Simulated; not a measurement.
Values are calculated unless marked as measured or tabulated.
Th0.25-, configuration [Rn] 7s2 6d(up 1.25, down 1) (fractional occupations, a model configuration).

Code: a radial shooting solver on a logarithmic mesh with Libxc functionals. Model: scalar-relativistic Kohn-Sham, PBEsol, spin-polarised, spherical densities, point nucleus.

Energy parts (hartree):
total: -26441.0715
kinetic: 30855.1505
electron-nucleus: -66728.0686
Hartree: 9878.8094
exchange-correlation: -446.9629

Orbitals (lengths in bohr, moments of r in powers of bohr; <r^-3> diverges for s and p1/2):
orbital  occ.  eigenvalue (hartree)  <r^-3>      <r^2>
1s up       1             -4043.396       -  0.0002780
1s down     1             -4043.396       -  0.0002780
2s up       1             -749.7407       -   0.004168
2s down     1             -749.7406       -   0.004168
2p up       3             -627.1582   43300   0.003690
2p down     3             -627.1581   43300   0.003690
3s up       1             -187.8584       -    0.02671
3s down     1             -187.8583       -    0.02671
3p up       3             -153.6529   10410    0.02844
3p down     3             -153.6529   10410    0.02844
3d up       5             -123.0469    1179    0.02364
3d down     5             -123.0468    1179    0.02364
4s up       1             -47.17463       -     0.1241
4s down     1             -47.17453       -     0.1241
4p up       3             -35.99628    2704     0.1443
4p down     3             -35.99619    2704     0.1443
4d up       5             -24.43198   277.6     0.1582
4d down     5             -24.43187   277.6     0.1582
4f up       7             -12.04769   61.16     0.1610
4f down     7             -12.04756   61.16     0.1610
5s up       1             -10.35005       -     0.5429
5s down     1             -10.34970       -     0.5429
5p up       3              -6.94182   620.2     0.6911
5p down     3              -6.94149   620.1     0.6911
5d up       5              -3.28079   51.04     0.9799
5d down     5              -3.28048   51.04     0.9798
6s up       1              -1.63113       -      2.627
6s down     1              -1.62964       -      2.624
6p up       3              -0.80192   102.9      3.977
6p down     3              -0.79910   103.3      3.969
6d up    1.25              -0.06470   3.705      12.56
6d down     1              -0.06074   3.688      12.72
7s up       1              -0.11894       -      19.44
7s down     1              -0.11569       -      19.65

The highest occupied level is 6d down at -1.653 eV. Summed over all electrons, <r^2> = 117.1 bohr^2, which gives a Langevin (diamagnetic) susceptibility term of -92.7 x 10^-6 cm^3/mol. The density falls to 0.001 e/bohr^3 at r = 5.57 bohr.

The calculation behind this took 0.33 s of wall time on one thread (processor not recorded).
